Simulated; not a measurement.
Results of a calculation; reference values are marked as such.
Species: neutral moscovium. Configuration: [Rn] 5f14 6d10 7s1.75 7p3 7d0.25 (fractional occupations, a model configuration). Level of theory: Dirac Kohn-Sham, PBEsol, spin-unpolarised, spherical densities, point nucleus; open shells are shared between the two j in proportion to 2j + 1 (a radial shooting solver on a logarithmic mesh with Libxc functionals).

Normalised radial functions P(r) = r R(r) (large component), r in bohr:

```
   r/bohr * 6d5/2, o 7d5/2 (the largest magnitude, 0.897, reaches the edge; | marks zero, & curves that meet)
0.0007707                             &
 0.001122                             &
 0.001635                             &
   0.0024                             &
 0.003496                             &
 0.005091                             &
 0.007475                             &
  0.01089                             &
  0.01586                             o*
  0.02309                             o *
   0.0339                             o   *
  0.04938                             o      *
  0.07192                             o      *
   0.1047                             o  *
   0.1538                      *      o
    0.224                    *        o
   0.3262                             o    *
   0.4751                             o              *
   0.6975                            *o
    1.016     *                      o|
     1.48  *                          o
    2.172              *              o
    3.164                        *    |o
    4.608                            *| o
    6.711                             *  o
    9.853                             *   o
    14.35                             *     o
     20.9                             *      o
    30.44                             *   o
    44.69                             *o
    65.09                             &
```

6d5/2: eigenvalue -21.089 eV, 3 radial nodes at r = 0.117, 0.295, 0.684 bohr, <r> = 1.52 bohr, 90 % of the charge inside 2.25 bohr. 7d5/2: eigenvalue -0.271 eV, 4 radial nodes at r = 0.117, 0.295, 0.676, 1.95 bohr, <r> = 20.5 bohr, 90 % of the charge inside 29.4 bohr.

Timing: the calculation behind this needed 0.65 s of wall time on one thread (processor not recorded).
